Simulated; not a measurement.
Input:

Input:
```yaml
crystal:
  periodic: [false, false, false]
  atoms:
    - {symbol: N, position_ang: [-0.00000000, -0.00000000, -1.03778016]}
    - {symbol: S, position_ang: [0.00000000, 0.00000000, 0.45402882]}
basis:
  gaussian:
    orbitals: def2-TZVP
hamiltonian:
  xc: {name: SVWN5}
magnetization: {spin_polarized: true, initial_magnetization: 1}
relax: {f_tol: 0.003, max_steps: 100}
```

**Question.** Predict the final energy.

**Answer.** -451.09679 Eh (SVWN5/def2-TZVP). The basis has 68 functions.
